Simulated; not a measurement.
The numbers below are computed, except where a source is named.
All-electron atom: Ds0.625+ in [Rn] 5f14 6d9 7s0.375 (fractional occupations, a model configuration). Code: a radial shooting solver on a logarithmic mesh with Libxc functionals. Model: Dirac Kohn-Sham, PBE, spin-unpolarised, spherical densities, finite nucleus; open shells fill j = l - 1/2 first; Fermi nuclear charge, rms radius 6.05 fm (estimated from 0.836 A^(1/3) + 0.57 fm).

Normalised radial functions P(r) = r R(r) (large component), r in bohr:

```
   r/bohr * 6d3/2 (the largest magnitude, 0.835, reaches the edge; | marks zero)
 0.001849                             *
  0.00217                             *
 0.002526                             *
 0.002964                             *
 0.003451                             *
 0.004017                             *
 0.004714                             *
 0.005488                             *
  0.00644                             *
 0.007497                             *
 0.008798                             *
  0.01024                             *
  0.01202                             |*
  0.01399                             |*
  0.01642                             |*
  0.01912                             |*
  0.02243                             | *
  0.02612                             | *
   0.0304                             |  *
  0.03568                             |   *
  0.04154                             |    *
  0.04874                             |     *
  0.05674                             |     *
  0.06659                             |      *
  0.07752                             |     *
  0.09097                             |    *
   0.1059                             | *
   0.1243                            *|
   0.1447                        *    |
   0.1684                      *      |
   0.1977                    *        |
   0.2301                     *       |
     0.27                         *   |
   0.3144                             |*
   0.3689                             |       *
   0.4295                             |           *
    0.504                             |            *
   0.5867                             |         *
   0.6885                             |  *
   0.8015                       *     |
   0.9406              *              |
    1.095       *                     |
    1.275   *                         |
    1.496  *                          |
    1.742    *                        |
    2.044       *                     |
    2.379            *                |
    2.792                *            |
     3.25                    *        |
    3.814                       *     |
    4.441                          *  |
    5.211                           * |
    6.067                            *|
    7.119                             *
    8.288                             *
```

6d3/2: eigenvalue -12.284 eV, 3 radial nodes at r = 0.118, 0.304, 0.720 bohr, <r> = 1.81 bohr, 90 % of the charge inside 2.77 bohr.

Cost: the calculation behind this took 0.2 s of wall time on one thread (processor not recorded).
